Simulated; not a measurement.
Reactions of C2H7B, SMILES `CBC`.

Computed with an electronic-structure code on PBE0-D4/def2-TZVP structures; ΔE is electronic, products minus reactants. CCSD(T)/CBS is the MP2 limit (def2-TZVPP, def2-QZVPP) plus CCSD(T) − MP2 in def2-TZVPP, frozen cores. This one scheme is used for every species, atoms too. Functionals use def2-TZVPP. No spin–orbit coupling; open shells (•) take unrestricted orbitals. Spin–orbit coupling would lower the free atoms: a little for B, C, F. One conformer a species, not always the lowest.

```json
{"reaction": "`CBC` + `[CH3]`• → `C[B]C`• + CH₄", "B2PLYP (kcal/mol)": "-3.3", "ωB97X-V (kcal/mol)": "-3.3", "PBE-D4 (kcal/mol)": "-6.7", "PBE0-D4 (kcal/mol)": "-5.1"}
{"reaction": "`CBC` → `BC` + `[CH2]` (triplet)", "B2PLYP (kcal/mol)": "114.3", "ωB97X-V (kcal/mol)": "118.8", "PBE-D4 (kcal/mol)": "118.9", "PBE0-D4 (kcal/mol)": "116.6"}
{"reaction": "`CBC` + F• → `C[B]C`• + H–F", "B2PLYP (kcal/mol)": "-30.6", "ωB97X-V (kcal/mol)": "-28.5", "PBE-D4 (kcal/mol)": "-37.3", "PBE0-D4 (kcal/mol)": "-31.6"}
{"reaction": "`CBC` → B• + 2 C• + 7 H•", "B2PLYP (kcal/mol)": "891.2", "ωB97X-V (kcal/mol)": "897.5", "PBE-D4 (kcal/mol)": "907.2", "PBE0-D4 (kcal/mol)": "901.0"}
{"reaction": "`CBC` + `NC[SiH3]` → `CBNC[SiH3]` + CH₄", "B2PLYP (kcal/mol)": "-36.4", "ωB97X-V (kcal/mol)": "-35.1", "PBE-D4 (kcal/mol)": "-36.3", "PBE0-D4 (kcal/mol)": "-35.7"}
{"reaction": "`CBC` + H• → `[CH2]BC`• + H₂", "B2PLYP (kcal/mol)": "-8.5", "ωB97X-V (kcal/mol)": "-6.4", "PBE-D4 (kcal/mol)": "-5.7", "PBE0-D4 (kcal/mol)": "-5.7"}
{"reaction": "`CBC` + `C[NH][AlH][F]` → `C[N](C)[AlH][F]` + `BC`", "B2PLYP (kcal/mol)": "19.1", "ωB97X-V (kcal/mol)": "18.4", "PBE-D4 (kcal/mol)": "19.3", "PBE0-D4 (kcal/mol)": "19.4"}
{"reaction": "`CBC` + CH₃NH₂ → `CBNC` + CH₄", "B2PLYP (kcal/mol)": "-36.9", "ωB97X-V (kcal/mol)": "-35.6", "PBE-D4 (kcal/mol)": "-36.5", "PBE0-D4 (kcal/mol)": "-36.0"}
{"reaction": "`CBC` + `CNC` → `CBN(C)C` + CH₄", "B2PLYP (kcal/mol)": "-36.2", "ωB97X-V (kcal/mol)": "-35.1", "PBE-D4 (kcal/mol)": "-36.2", "PBE0-D4 (kcal/mol)": "-35.6"}
{"reaction": "`CBC` + H• → `C[B]C`• + H₂", "B2PLYP (kcal/mol)": "-0.7", "ωB97X-V (kcal/mol)": "1.5", "PBE-D4 (kcal/mol)": "-1.0", "PBE0-D4 (kcal/mol)": "0.0"}
```

Give the CCSD(T)/CBS values in the same order. (An estimate is asked.)

The program gave: -3.1, 116.4, -32.7, 894.1, -35.9, -7.9, 19.1, -36.2, -36.5, -0.3 kcal/mol.

Largest T1 diagnostic: 0.014, for B•.

Wall-clock times of runs on species here (2 to 15 atoms): PBE0-D4/def2-TZVPP single point (17 runs), 0.05 to 5.5 s each on 2 to 4 threads; wB97X-V/def2-TZVPP single point (17 runs), 0.15 to 16 s each on 2 to 4 threads; MP2/def2-QZVPP single point (10 runs), 4.9 to 31 s each on 2 to 4 threads, plus one NVIDIA H100 GPU for one of the runs; PBE0-D4/def2-TZVP vibrational analysis (16 runs), 0.15 s to 3.1 min each on 2 to 4 threads, plus one NVIDIA H100 GPU for one of the runs. They ran on various AMD EPYC, Arm Neoverse and Intel Xeon processors (where recorded). Some hosts and some GPUs were shared, and the program was a development build.
